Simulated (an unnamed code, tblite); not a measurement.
Cost and result up the ladder for W(C6H5OMe)2 (C₁₄H₁₆O₂W) (33 atoms). Charge 0, multiplicity 1. Geometry: PBE-D4/def2-SVP.

```tsv
atom	x (Å)	y (Å)	z (Å)
W1	-0.051	-0.087	-0.074
C2	1.259	-1.289	1.458
O3	2.613	-1.289	1.637
C4	3.408	-1.956	0.674
C5	0.543	-0.253	2.129
C6	-0.895	-0.190	2.044
C7	-1.588	-1.179	1.280
C8	-0.871	-2.138	0.510
C9	0.573	-2.171	0.555
H10	4.462	-1.722	0.916
H11	3.177	-1.594	-0.355
H12	3.275	-3.062	0.708
H13	1.109	0.469	2.736
H14	-1.449	0.572	2.611
H15	-2.685	-1.127	1.191
H16	-1.412	-2.857	-0.124
H17	1.115	-2.948	-0.001
C18	-0.858	1.964	-0.883
O19	-1.665	2.884	-0.277
C20	-3.040	2.574	-0.146
C21	0.534	2.065	-0.585
C22	1.477	1.171	-1.208
C23	0.998	0.187	-2.126
C24	-0.398	0.003	-2.331
C25	-1.349	0.866	-1.667
H26	-3.484	3.367	0.487
H27	-3.181	1.586	0.349
H28	-3.568	2.568	-1.127
H29	0.869	2.858	0.100
H30	2.556	1.290	-1.025
H31	1.709	-0.514	-2.591
H32	-0.761	-0.799	-2.992
H33	-2.422	0.749	-1.873
```

The unnamed code on 2 threads of AMD EPYC 7R13 on a shared host and a share (18 GiB) of an NVIDIA H100 80GB HBM3. Times are rough, summed over both states, and most runs start from the orbitals of an earlier one. ωB97X-V/def2-TZVP serves as the yardstick here, not as an exact answer. The other state is a doublet.

In the def2 sets W takes a core potential; there is no spin–orbit coupling. The xTB rows come from tblite. B3LYP takes the VWN-RPA correlation. Single mean-field runs in def2-TZVP are fitted with def2-universal-jkfit.

Raw xTB energies of ions are shifted by several eV.

| level | functions | vertical IE (eV) | difference from ωB97X-V/def2-TZVP (eV) |
| --- | --- | --- | --- |
| r2SCAN-D4/def2-TZVP | 632 | 5.16 | 0.14 |
| ωB97X-V/def2-TZVP | 632 | 5.02 | 0.00 |
| PBE-D4/def2-TZVP | 632 | 5.32 | 0.29 |
| GFN1-xTB | 105 | 10.75 | 5.72 |
| revPBE-D4/def2-TZVP (with forces) | 632 | 5.33 | 0.30 |
| B3LYP-D4/def2-TZVP | 632 | 5.28 | 0.25 |
| GFN2-xTB | 89 | 10.56 | 5.53 |
| PBE0-D4/def2-TZVP (with forces) | 632 | 5.19 | 0.17 |

**Question.** Estimate how long each takes.

**Answer.** B3LYP-D4/def2-TZVP 15 s; PBE-D4/def2-TZVP 19 s; PBE0-D4/def2-TZVP (with forces) 27 s; r2SCAN-D4/def2-TZVP 30 s; ωB97X-V/def2-TZVP 37 s; revPBE-D4/def2-TZVP (with forces) 38 s. On shared hardware such times vary by a factor of up to 3.
